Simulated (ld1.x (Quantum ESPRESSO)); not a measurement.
Logarithmic derivatives: cadmium (Cd), PAW

```json
{"Element": "cadmium", "Generator": "ld1.x (Quantum ESPRESSO) 7.5", "Type": "PAW", "Functional": "LDA (PZ)", "Relativity": "fully relativistic", "Frozen core": "[Kr]", "Valence charge": "12", "Reference configuration": "4d10 5s0 5p0 (charge +2)", "Partial waves": "5s (bound, empty): rcut 1.75, rcutus 1.90 bohr; 5s channel at 3.75 Ry: rcut 1.75, rcutus 1.90 bohr; 5p (bound, empty): rcut 1.90, rcutus 2.20 bohr; 5p channel at -0.65 Ry: rcut 1.90, rcutus 2.20 bohr; 4d (bound): rcut 1.45, rcutus 2.00 bohr; 4d channel at -0.5 Ry: rcut 1.45, rcutus 2.00 bohr", "Local potential": "all-electron potential smoothed inside 1.45 bohr (lloc = -1)", "Core correction": "Bessel-smoothed model core, default radius (core density twice the valence density)", "Augmentation charge": "BESSEL, radius 1.15 bohr"}
```

Open shells are filled in proportion to 2j + 1 (rel_dist='average').

The phase is arctan(r·u′/u) with u = r·R(r), unwrapped; energies in Ry, scanned from -4 to 5 Ry. A pole is an energy at which the radial function vanishes at the test radius. The pseudo phase is shifted by a multiple of π to meet the all-electron one at the reference energy, and phase errors are pseudo minus all-electron; the curves can meet again beyond the range given. Levels narrower than the energy grid can be missing from the lists of poles.

```tsv
channel	radius (bohr)	reference energy (Ry)	poles, all-electron	poles, pseudo	unbroken range about the reference energy with phases within 0.05 rad	phase error 1 Ry above the reference energy (rad)
s	2.39	-1.59	0.90	0.89	the whole range	-0.001
p1/2	2.39	-1.11	2.17	2.19	above -2.8	+0.000
p3/2	2.39	-1.07	2.43	2.45	the whole range	+0.000
d3/2	2.39	-2.29	-2.05, 4.90	-2.05, 1.51	below 0.3	-0.003
d5/2	2.39	-2.24	-1.98, 4.97	-1.99, 1.51	below 0.3	-0.002
```

The ghost test of this file was not conclusive.

Phases in the p1/2 channel:

```json
{"E (Ry)": "-4.00", "all-electron": "1.296", "pseudo": "1.289"}
{"E (Ry)": "-3.52", "all-electron": "1.262", "pseudo": "1.255"}
{"E (Ry)": "-3.04", "all-electron": "1.215", "pseudo": "1.201"}
{"E (Ry)": "-2.56", "all-electron": "1.144", "pseudo": "1.151"}
{"E (Ry)": "-2.08", "all-electron": "1.025", "pseudo": "1.026"}
{"E (Ry)": "-1.60", "all-electron": "0.791", "pseudo": "0.791"}
{"E (Ry)": "-1.12", "all-electron": "0.247", "pseudo": "0.247"}
{"E (Ry)": "-0.64", "all-electron": "-0.603", "pseudo": "-0.603"}
{"E (Ry)": "-0.16", "all-electron": "-1.091", "pseudo": "-1.090"}
{"E (Ry)": "0.32", "all-electron": "-1.304", "pseudo": "-1.304"}
{"E (Ry)": "0.80", "all-electron": "-1.417", "pseudo": "-1.416"}
{"E (Ry)": "1.28", "all-electron": "-1.487", "pseudo": "-1.486"}
{"E (Ry)": "1.76", "all-electron": "-1.537", "pseudo": "-1.536"}
{"E (Ry)": "2.24", "all-electron": "-1.576", "pseudo": "-1.574"}
{"E (Ry)": "2.72", "all-electron": "-1.610", "pseudo": "-1.607"}
{"E (Ry)": "3.20", "all-electron": "-1.641", "pseudo": "-1.637"}
{"E (Ry)": "3.68", "all-electron": "-1.672", "pseudo": "-1.667"}
{"E (Ry)": "4.16", "all-electron": "-1.707", "pseudo": "-1.699"}
{"E (Ry)": "4.64", "all-electron": "-1.748", "pseudo": "-1.736"}
```

The calculation behind this took 2.7 s (wall time) on one thread (processor not recorded).
